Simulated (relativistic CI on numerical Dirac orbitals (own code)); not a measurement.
**One change at a time: Cn LV**

Base calculation: Dirac-Coulomb-Breit CI, separate exchange-only KLI orbitals for each configuration, model QED (radiative potential, 1s self-energy scaled to tabulated hydrogen-like ionisation energies up to Z = 110 and extrapolated), unscaled Slater integrals.

Configurations in the expansion (outside the closed core [Ar] 3d10): 4s²4p⁶4d¹⁰4f¹², 4s²4p⁶4d⁹4f¹³, 4s²4p⁶4d¹⁰4f¹¹5s, 4s²4p⁶4d⁸4f¹⁴, 4s²4p⁶4d¹⁰4f¹⁰5s², 4s²4p⁵4d¹⁰4f¹³, 4s²4p⁶4d¹⁰4f¹¹5p, 4s²4p⁶4d¹⁰4f¹⁰5s5p, 4s²4p⁶4d⁹4f¹²5s, 4s²4p⁴4d¹⁰4f¹⁴, 4s²4p⁶4d⁸4f¹³5s, 4s4p⁶4d¹⁰4f¹³, 4s²4p⁶4d¹⁰4f¹¹5f, 4s²4p⁵4d¹⁰4f¹¹5s², 4p⁶4d¹⁰4f¹⁴, 4s4p⁶4d⁹4f¹⁴. Levels of other configurations are missing.

Variants: (1) QED terms removed. Shifts of the energy above 4s²4p⁶4d¹⁰4f¹² ³H6, in eV, for the lowest level and the first level of each name with at least 55 % of one term (blank where a level changes its place among those of its configuration and J or its character, or is not in the variant):

```tsv
Level	Base	Δ(1)
4s²4p⁶4d¹⁰4f¹² ³H6	0.000	0.000
4s²4p⁶4d¹⁰4f¹² ³F4	2.049	+0.001
4s²4p⁶4d¹⁰4f¹² ³H5	37.314	-0.123
4s²4p⁶4d¹⁰4f¹² ³F3	40.814	-0.122
4s²4p⁶4d¹⁰4f¹² ³P2	48.155	-0.123
4s²4p⁶4d¹⁰4f¹² ¹I6	49.655	-0.121
4s²4p⁶4d¹⁰4f¹² ³P1	53.146	-0.122
4s²4p⁶4d¹⁰4f¹² ³H4	77.049	-0.246
4s²4p⁶4d¹⁰4f¹¹5s ⁵I°8	447.664	-2.790
4s²4p⁶4d¹⁰4f¹¹5s ³I°7	450.765	-2.790
4s²4p⁶4d¹⁰4f¹¹5s ³D°3	466.520	-2.791
4s²4p⁶4d¹⁰4f¹¹5s ⁵I°7	485.242	-2.913
4s²4p⁶4d¹⁰4f¹¹5s ³P°0	499.865	-2.912
4s²4p⁶4d¹⁰4f¹¹5s ³I°6	501.125	-2.912
4s²4p⁶4d¹⁰4f¹¹5s ³L°9	502.443	-2.912
4s²4p⁶4d¹⁰4f¹¹5s ⁵D°4	503.500	-2.915
4s²4p⁶4d⁹4f¹³ ³H°6	512.356	+0.200
4s²4p⁶4d⁹4f¹³ ³F°4	514.984	+0.200
```

At this charge energies of transitions that change n are usually good to better than 1 %, and those within a shell (Δn = 0) to a few per cent.

Ionisation energy from the two ground configurations alone: base 3216.21 eV.

LS names give the leading component of a level, which can be under half, so a name can repeat, a term be missing and a line seem to break the LS rules.

Cost: of two timed runs behind this, the shorter took 1.4 s of wall time and the longer 1.7 s, on one thread (processor not recorded).
